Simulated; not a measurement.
Reactions of C4H4O2 (`C#CCOC=O`).

Isolated molecules relaxed with PBE0-D4/def2-TZVP; ΔE leaves out vibrations. CCSD(T)/CBS is the MP2 limit (def2-TZVPP, def2-QZVPP) plus CCSD(T) − MP2 in def2-TZVPP, frozen cores. This one scheme is used for every species, atoms too. Functionals use def2-TZVPP. No spin–orbit coupling; open shells (•) take unrestricted orbitals. Spin–orbit coupling would lower the free atoms: a little for C, O. Elements past krypton have def2 core potentials. Bonds to I, Te are less sure, by a few kJ/mol each and by 10 to 20 or more in all where they break to atoms, as the def2 sets lack core-valence functions. One conformer a species, not always the lowest.

| reaction | B2PLYP (kcal/mol) | r2SCAN-D4 (kcal/mol) | MP2/CBS(def2) (kcal/mol) | PBE-D4 (kcal/mol) |
| --- | --- | --- | --- | --- |
| `C#CCOC=O` + `CCCCCCC` → `CCCCCCCC=O` + `C#CCO` | 13.7 | 14.3 | 11.9 | 13.6 |
| `C#CCOC=O` + H–F → `O=COCF` + `C#C` | 7.6 | 7.8 | 12.2 | 9.3 |
| `C#CCOC=O` → `C=C1CC(=O)O1` | -21.7 | -27.6 | -21.4 | -29.0 |
| `C#CCOC=O` + HI → `O=COCI` + `C#C` | 5.6 | 6.1 | 3.4 | 5.7 |
| `C#CCOC=O` → `C#COC=O` + `[CH2]` (triplet) | 113.8 | 110.0 | 119.6 | 115.7 |
| `C#CCOC=O` → 4 C• + 4 H• + 2 O• | 1061.7 | 1074.5 | 1104.3 | 1114.9 |
| `C#CCOC=O` + `OCF` → `C#CCOCF` + `O=CO` | -1.6 | -1.8 | -1.5 | -1.8 |
| `C#CCOC=O` + CH₃OH → `COC=O` + `C#CCO` | -2.8 | -3.0 | -2.3 | -2.8 |
| `C#CCOC=O` + `C=CC(=O)O` → `C#CCOC(=O)C=C` + `O=CO` | -0.4 | -0.4 | -0.5 | -0.6 |
| `C#CCOC=O` + H₂Te → `C#C[TeH]` + `COC=O` | -1.2 | -0.1 | -2.9 | -0.2 |

(1) Give the CCSD(T)/CBS values in the same order. (Estimate.)

Largest T1 diagnostic: 0.016, for `O=CO`.

## Answers

(1) The calculation gave: 11.5, 9.6, -22.2, 4.0, 116.7, 1067.0, -1.5, -2.4, -0.4, -1.8 kcal/mol.

Wall times of runs on species here (2 to 25 atoms): PBE-D4/def2-TZVPP single point (21 runs), 0.2 to 4 s each on 2 to 4 threads, plus one NVIDIA H100 GPU for 3 of the runs; PBE0-D4/def2-TZVP vibrational analysis (14 runs), 1.2 s to 2.5 min each on 2 to 4 threads. They ran on various AMD EPYC and Arm Neoverse processors (where recorded). Some hosts and some GPUs were shared, so the times are rough. The program was a development build.
